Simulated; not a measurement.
# Nudged elastic band run: Be₁₆N

input.yaml

```yaml
crystal:
  lattice:
    - [-2.29, -3.966396, 0.0]
    - [3.435, -1.983198, 0.0]
    - [0.0, 0.0, 7.17686]
  atoms:
    - { symbol: Be, position: [0.75001622, 0.49566193, 0.00726878] }
    - { symbol: Be, position: [0.50181828, 0.3366865, 0.2454494] }
    - { symbol: Be, position: [0.75001759, 0.53654869, 0.49071223] }
    - { symbol: Be, position: [0.51006284, 0.33039635, 0.75672416] }
    - { symbol: Be, position: [0.50181834, -0.00198328, 0.00525029] }
    - { symbol: Be, position: [0.25001674, 0.83552325, 0.24310935] }
    - { symbol: Be, position: [0.51007457, 0.00430928, 0.49397029] }
    - { symbol: Be, position: [0.25001761, 0.84735599, 0.76421753] }
    - { symbol: Be, position: [0.25001698, 0.49916431, 0.0075886] }
    - { symbol: Be, position: [-0.00178821, 0.33668656, 0.24545115] }
    - { symbol: Be, position: [0.25001929, 0.48737032, 0.48648103] }
    - { symbol: Be, position: [-0.01002192, 0.33040075, 0.75672978] }
    - { symbol: Be, position: [-0.00178879, -0.00197991, 0.00525018] }
    - { symbol: Be, position: [0.75001709, 0.83904578, 0.2434302] }
    - { symbol: Be, position: [-0.01002873, 0.00430404, 0.49396482] }
    - { symbol: Be, position: [0.75001654, 0.79817287, 0.75998389] }
    - { symbol: "N", position: [0.25001575, 0.16735574, 0.6253419] }
basis:
  ecutwfc: 420.0
kpoints:
  mp_grid: { grid: [5, 5, 3] }
hamiltonian:
  xc: lda
scf:
  occupations: { method: gaussian, width: 0.15 }
  lower_state_search: "off"
neb:
  images: 7
  f_tol: 0.05
  initial_path: idpp
  max_iterations: 23
  optimiser: fire
  final_atoms:
    - { symbol: Be, position: [0.74881847, 0.53622094, 0.01019971] }
    - { symbol: Be, position: [0.50093626, 0.33646071, 0.25526266] }
    - { symbol: Be, position: [0.74908248, 0.49437974, 0.49371008] }
    - { symbol: Be, position: [0.50935443, 0.32860369, 0.7442369] }
    - { symbol: Be, position: [0.50954646, 0.00464655, 0.00653269] }
    - { symbol: Be, position: [0.24913424, 0.83478588, 0.25748679] }
    - { symbol: Be, position: [0.50091243, -0.00322244, 0.49549662] }
    - { symbol: Be, position: [0.24901598, 0.84702404, 0.73646376] }
    - { symbol: Be, position: [0.24893661, 0.48587508, 0.01422203] }
    - { symbol: Be, position: [-0.00279006, 0.33643566, 0.25528875] }
    - { symbol: Be, position: [0.24906779, 0.49846447, 0.49330344] }
    - { symbol: Be, position: [-0.0116995, 0.32871392, 0.74428532] }
    - { symbol: Be, position: [-0.01167231, 0.00434013, 0.00660515] }
    - { symbol: Be, position: [0.74906787, 0.83875192, 0.25712664] }
    - { symbol: Be, position: [-0.00285725, -0.00329199, 0.49552565] }
    - { symbol: Be, position: [0.74886576, 0.7969258, 0.74059632] }
    - { symbol: "N", position: [0.24877771, 0.16635335, 0.87539097] }
  order_check: false
```

Run as:

```bash
$ dft run input.yaml --threads 1 --pin off --max-ram 3072MiB --backend cpu --events-out ev --progress --plain --runs-dir out
```

Output, in part (warnings, iteration lines):

```
NEB end point (image 0): max|allowed force component| = 1.536e-2 eV/Å (the criterion of neb.relax_end_points is 1.000e-2)
NEB end point (image 8): max|allowed force component| = 1.835e-2 eV/Å (the criterion of neb.relax_end_points is 1.000e-2)
NEB iter   1: max|band force component| = 7.284e0 eV/Å  barrier→ = 2.6182 eV  barrier← = 2.6180 eV  Δτ_max = 0.1073 Å  (54 SCF iters)
NEB iter   2: max|band force component| = 1.576e0 eV/Å  barrier→ = 2.0594 eV  barrier← = 2.0592 eV  Δτ_max = 0.0275 Å  (43 SCF iters)
NEB iter   3: max|band force component| = 6.679e-1 eV/Å  barrier→ = 2.0017 eV  barrier← = 2.0015 eV  Δτ_max = 0.0306 Å  (42 SCF iters)
NEB iter   4: max|band force component| = 1.274e0 eV/Å  barrier→ = 2.0051 eV  barrier← = 2.0049 eV  Δτ_max = 0.0059 Å  (42 SCF iters)
NEB iter   5: max|band force component| = 1.099e0 eV/Å  barrier→ = 1.9897 eV  barrier← = 1.9895 eV  Δτ_max = 0.0105 Å  (34 SCF iters)
NEB iter   6: max|band force component| = 7.682e-1 eV/Å  barrier→ = 1.9700 eV  barrier← = 1.9698 eV  Δτ_max = 0.0129 Å  (36 SCF iters)
NEB iter   7: max|band force component| = 4.588e-1 eV/Å  barrier→ = 1.9585 eV  barrier← = 1.9583 eV  CI = image 4  Δτ_max = 0.0124 Å  (38 SCF iters)
NEB iter   8: max|band force component| = 9.620e-1 eV/Å  barrier→ = 1.9558 eV  barrier← = 1.9556 eV  CI = image 4  Δτ_max = 0.0035 Å  (40 SCF iters)
NEB iter   9: max|band force component| = 7.664e-1 eV/Å  barrier→ = 1.9492 eV  barrier← = 1.9490 eV  CI = image 4  Δτ_max = 0.0062 Å  (29 SCF iters)
NEB iter  10: max|band force component| = 4.295e-1 eV/Å  barrier→ = 1.9400 eV  barrier← = 1.9398 eV  CI = image 4  Δτ_max = 0.0077 Å  (35 SCF iters)
NEB iter  11: max|band force component| = 5.667e-1 eV/Å  barrier→ = 1.9321 eV  barrier← = 1.9319 eV  CI = image 4  Δτ_max = 0.0082 Å  (35 SCF iters)
NEB iter  12: max|band force component| = 7.492e-1 eV/Å  barrier→ = 1.9245 eV  barrier← = 1.9243 eV  CI = image 4  Δτ_max = 0.0093 Å  (35 SCF iters)
NEB iter  13: max|band force component| = 8.188e-1 eV/Å  barrier→ = 1.9128 eV  barrier← = 1.9126 eV  CI = image 4  Δτ_max = 0.0116 Å  (35 SCF iters)
NEB iter  14: max|band force component| = 7.624e-1 eV/Å  barrier→ = 1.8952 eV  barrier← = 1.8950 eV  CI = image 4  Δτ_max = 0.0162 Å  (35 SCF iters)
NEB iter  15: max|band force component| = 5.821e-1 eV/Å  barrier→ = 1.8720 eV  barrier← = 1.8718 eV  CI = image 4  Δτ_max = 0.0210 Å  (38 SCF iters)
NEB iter  16: max|band force component| = 6.471e-1 eV/Å  barrier→ = 1.8456 eV  barrier← = 1.8454 eV  CI = image 4  Δτ_max = 0.0262 Å  (38 SCF iters)
NEB iter  17: max|band force component| = 8.164e-1 eV/Å  barrier→ = 1.8096 eV  barrier← = 1.8094 eV  CI = image 4  Δτ_max = 0.0337 Å  (40 SCF iters)
NEB iter  18: max|band force component| = 5.345e-1 eV/Å  barrier→ = 1.7559 eV  barrier← = 1.7557 eV  CI = image 4  Δτ_max = 0.0439 Å  (40 SCF iters)
NEB iter  19: max|band force component| = 9.401e-1 eV/Å  barrier→ = 1.6868 eV  barrier← = 1.6866 eV  CI = image 4  Δτ_max = 0.0569 Å  (40 SCF iters)
NEB iter  20: max|band force component| = 1.022e0 eV/Å  barrier→ = 1.5861 eV  barrier← = 1.5859 eV  CI = image 4  Δτ_max = 0.0759 Å  (40 SCF iters)
NEB iter  21: max|band force component| = 9.508e-1 eV/Å  barrier→ = 1.4415 eV  barrier← = 1.4413 eV  CI = image 4  Δτ_max = 0.1004 Å  (40 SCF iters)
NEB iter  22: max|band force component| = 9.003e-1 eV/Å  barrier→ = 1.2664 eV  barrier← = 1.2662 eV  CI = image 3  Δτ_max = 0.1341 Å  (40 SCF iters)
NEB iter  23: max|band force component| = 1.476e0 eV/Å  barrier→ = 1.1379 eV  barrier← = 1.1377 eV  CI = image 3  Δτ_max = 0.1786 Å  (42 SCF iters)
Error: NEB band did not converge after 23 iterations: max|band force component| = 1.48e0 eV/Å (threshold 5.0e-2); raise `neb.max_iterations` in a new run, which can start from the last band evaluated (`neb.initial_path`, with `crystal.atoms` and `neb.final_atoms` set to its first and last images), …
```

The run ended unconverged. The band didn't meet its force threshold, so its energies are provisional: the largest band force was still 1.48 eV/Å, and over the last iterations the top moved between 1.14 and 1.44 eV. Limits of this set-up: coarse k mesh.

Final band (atoms are numbered from 1 in the order of the input):

```
image  path coordinate (Å)  energy (eV)  Be7–N17 (Å)  Be11–N17 (Å)  Be15–N17 (Å)
    0                 0.00         0.00         1.65          1.61          1.65
    1                 0.33         0.19         1.77          1.58          1.77
    2                 0.67         0.79         2.05          1.57          2.05
    3                 1.05         1.14         2.38          1.60          2.38
    4                 1.45         0.95         2.69          1.70          2.69
    5                 1.86         1.14         2.82          2.14          2.82
    6                 2.22         0.79         2.91          2.53          2.91
    7                 2.56         0.18         3.00          2.85          3.00
    8                 2.89         0.00         3.04          3.04          3.04
```

The run took 27 min on 1 thread of Arm Neoverse V2, on a shared host, peak memory 0.87 GiB.
